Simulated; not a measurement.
Reactions of `F[Si]1([SeH])CO1`.

Gas-phase electronic energies from the program, PBE0-D4/def2-TZVP geometries. CCSD(T)/CBS is the MP2 limit (def2-TZVPP, def2-QZVPP) plus CCSD(T) − MP2 in def2-TZVPP, frozen cores. This one scheme is used for every species. Functionals use def2-TZVPP. For Ga, Se outer-core shells are correlated without core-valence functions, which leaves a few kJ/mol of doubt a bond. Scalar relativity is left out up to krypton. Each species was taken in one conformer, which may not be the lowest.

```json
{"reaction": "`F[Si]1([SeH])CO1` + `[NH2][GaH2]` → `[NH2][GaH][SeH]` + `F[SiH]1CO1`", "PBE-D4 (kcal/mol)": "-8.6", "CCSD/CBS(def2) (kcal/mol)": "-10.9", "HF/CBS(def2) (kcal/mol)": "-13.0"}
{"reaction": "`F[Si]1([SeH])CO1` + HCl → `F[Si]1(Cl)CO1` + H₂Se", "PBE-D4 (kcal/mol)": "-5.8", "CCSD/CBS(def2) (kcal/mol)": "-7.1", "HF/CBS(def2) (kcal/mol)": "-10.1"}
{"reaction": "`F[Si]1([SeH])CO1` + `C1=NC1` → `[SeH]C1=NC1` + `F[SiH]1CO1`", "PBE-D4 (kcal/mol)": "18.1", "CCSD/CBS(def2) (kcal/mol)": "21.1", "HF/CBS(def2) (kcal/mol)": "20.5"}
{"reaction": "`F[Si]1([SeH])CO1` + trichlorosilane → `Cl[Si](Cl)(Cl)[SeH]` + `F[SiH]1CO1`", "PBE-D4 (kcal/mol)": "1.3", "CCSD/CBS(def2) (kcal/mol)": "1.7", "HF/CBS(def2) (kcal/mol)": "3.4"}
{"reaction": "`F[Si]1([SeH])CO1` + `FC1C[SiH2]1` → `FC1([SeH])C[SiH2]1` + `F[SiH]1CO1`", "PBE-D4 (kcal/mol)": "22.7", "CCSD/CBS(def2) (kcal/mol)": "23.2", "HF/CBS(def2) (kcal/mol)": "24.8"}
{"reaction": "`F[Si]1([SeH])CO1` + H₂O → `O[Si]1(F)CO1` + H₂Se", "PBE-D4 (kcal/mol)": "-7.3", "CCSD/CBS(def2) (kcal/mol)": "-10.9", "HF/CBS(def2) (kcal/mol)": "-16.5"}
{"reaction": "`F[Si]1([SeH])CO1` + CH₃OH → `CO[Si]1(F)CO1` + H₂Se", "PBE-D4 (kcal/mol)": "-6.7", "CCSD/CBS(def2) (kcal/mol)": "-11.0", "HF/CBS(def2) (kcal/mol)": "-15.7"}
{"reaction": "`F[Si]1([SeH])CO1` + `C[SiH3]` → `[SiH3]C[SeH]` + `F[SiH]1CO1`", "PBE-D4 (kcal/mol)": "28.2", "CCSD/CBS(def2) (kcal/mol)": "27.3", "HF/CBS(def2) (kcal/mol)": "27.0"}
{"reaction": "`F[Si]1([SeH])CO1` + `NCBO` → `NCB(O)[SeH]` + `F[SiH]1CO1`", "PBE-D4 (kcal/mol)": "5.2", "CCSD/CBS(def2) (kcal/mol)": "5.1", "HF/CBS(def2) (kcal/mol)": "4.4"}
{"reaction": "`F[Si]1([SeH])CO1` + H–F → `F[Si]1(F)CO1` + H₂Se", "PBE-D4 (kcal/mol)": "-14.0", "CCSD/CBS(def2) (kcal/mol)": "-17.9", "HF/CBS(def2) (kcal/mol)": "-24.7"}
```

Q: Give the CCSD(T)/CBS values in the same order. (An estimate is asked.)

A: Computed: -10.4, -6.7, 20.7, 1.5, 22.6, -9.9, -10.2, 27.3, 5.1, -16.8 kcal/mol.

Largest T1 diagnostic: 0.014, for `[NH2][GaH2]`.

Wall times of runs on species here (2 to 11 atoms): PBE-D4/def2-TZVPP single point (23 runs), 0.2 to 3.3 s each on 2 to 4 threads; PBE0-D4/def2-TZVPP single point (23 runs), 0.15 to 4.2 s each on 2 to 4 threads; CCSD(T)/def2-QZVPP single point (8 runs), 0.75 to 87 s each on 2 to 4 threads, plus one NVIDIA H100 GPU for 2 of the runs; PBE0-D4/def2-TZVP relaxation (23 runs), 0.65 s to 1.9 min each on 2 to 4 threads; CCSD(T)/def2-TZVPP single point (23 runs), 0.25 s to 5.6 min each on 2 to 4 threads, plus one NVIDIA H100 GPU for one of the runs; PBE0-D4/def2-TZVP vibrational analysis (20 runs), 0.8 s to 3.4 min each on 2 to 4 threads. They ran on various AMD EPYC, Arm Neoverse and Intel Xeon processors (where recorded). Some hosts and some GPUs were shared with other jobs. The program was a development build.
